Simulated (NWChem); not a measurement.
|  | SMILES | formula | geometry optimised at |
|---|---|---|---|
| A | C([Si@@H](Cl)F)N | CH5ClFNSi | B3LYP/6-31G* (spherical d) |
| B | [O]=[Ca] | CaO | B3LYP/6-31G* (spherical d) |
| C | II | I2 | PBE0-D3(BJ)/def2-TZVP |
| D | F[Si@H](Cl)NC | CH5ClFNSi | B3LYP/6-31G* (spherical d) |

### Question
Rank by dipole moment, lowest first, as NWChem gives it at B3LYP/def2-SVP; def2 core potentials past Kr. Flexible species stand in one conformer each, which need not be the lowest.

### Answer
C (0.00 D), A (1.48 D), D (2.70 D), B (8.70 D)
